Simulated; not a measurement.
Species: Th4+. Configuration: [Rn].

Method: Dirac Kohn-Sham, PBE, spin-unpolarised, spherical densities, point nucleus; computed with a radial shooting solver on a logarithmic mesh with Libxc functionals.

Energy parts (hartree):
| part | energy |
|---|---|
| total | -26534.1372 |
| kinetic | 32187.0907 |
| electron-nucleus | -68084.8796 |
| Hartree | 9822.2330 |
| exchange-correlation | -458.5813 |

Orbitals (lengths in bohr, moments of r in powers of bohr; <r^-3> diverges for s and p1/2):
| orbital | occ. | eigenvalue (hartree) | <r^-3> |
|---|---|---|---|
| 1s1/2 | 2 | -4036.927 | - |
| 2s1/2 | 2 | -748.7278 | - |
| 2p1/2 | 2 | -721.3203 | - |
| 2p3/2 | 4 | -595.0906 | 32620 |
| 3s1/2 | 2 | -188.5247 | - |
| 3p1/2 | 2 | -176.1179 | - |
| 3p3/2 | 4 | -147.2044 | 8013 |
| 3d3/2 | 4 | -127.4757 | 1422 |
| 3d5/2 | 6 | -121.5465 | 1108 |
| 4s1/2 | 2 | -48.30705 | - |
| 4p1/2 | 2 | -42.76377 | - |
| 4p3/2 | 4 | -35.31189 | 2086 |
| 4d3/2 | 4 | -26.45859 | 345.1 |
| 4d5/2 | 6 | -25.08113 | 262.0 |
| 4f5/2 | 6 | -13.47009 | 63.48 |
| 4f7/2 | 8 | -13.11890 | 59.58 |
| 5s1/2 | 2 | -11.58178 | - |
| 5p1/2 | 2 | -9.47412 | - |
| 5p3/2 | 4 | -7.76583 | 476.5 |
| 5d3/2 | 4 | -4.68805 | 64.17 |
| 5d5/2 | 6 | -4.43628 | 48.11 |
| 6s1/2 | 2 | -2.86920 | - |
| 6p1/2 | 2 | -2.24820 | - |
| 6p3/2 | 4 | -1.93884 | 85.50 |

The highest occupied level is 6p3/2 at -52.758 eV. Summed over all electrons, <r^2> = 47.37 bohr^2, which gives a Langevin (diamagnetic) susceptibility term of -37.5 x 10^-6 cm^3/mol. For comparison, the ionisation energy in NIST's Atomic Spectra Database is 58 eV (theoretical). In exact Kohn-Sham theory the highest level is minus the ionisation energy, but local and semilocal functionals leave it too shallow, through self-interaction and a potential that decays too fast; potentials with the right tail come closer. The density falls to 0.001 e/bohr^3 at r = 3.50 bohr.

Timing: the run behind this took 0.24 s of wall time on one thread (processor not recorded).
